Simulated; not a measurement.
The gradient vanishes at this geometry of [Si(OH)4]+ (point group C2).

```xyz
9

O      0.6251     1.2170    -0.8372
Si    -0.0539    -0.0096    -0.0019
O     -1.2171     0.5777     1.0097
O     -0.8753    -0.9439    -1.0853
O      0.9406    -0.9438     0.8933
H      1.1721     1.9157    -0.4291
H     -1.3086     0.2662     1.9349
H     -1.0033    -0.6701    -2.0180
H      1.7205    -1.4090     0.5339
```
Charge +1, spin multiplicity 2.

Problem. Minimum or saddle, according to PBE/def2-TZVP, unrestricted?

Solution. Minimum. Harmonic wavenumbers (cm⁻¹): 141, 175, 222, 226, 279, 291, 334, 435, 470, 694, 715, 719 (the lowest ones). No other multiplicity that converged ends lower. At this point <S²> = 0.75.
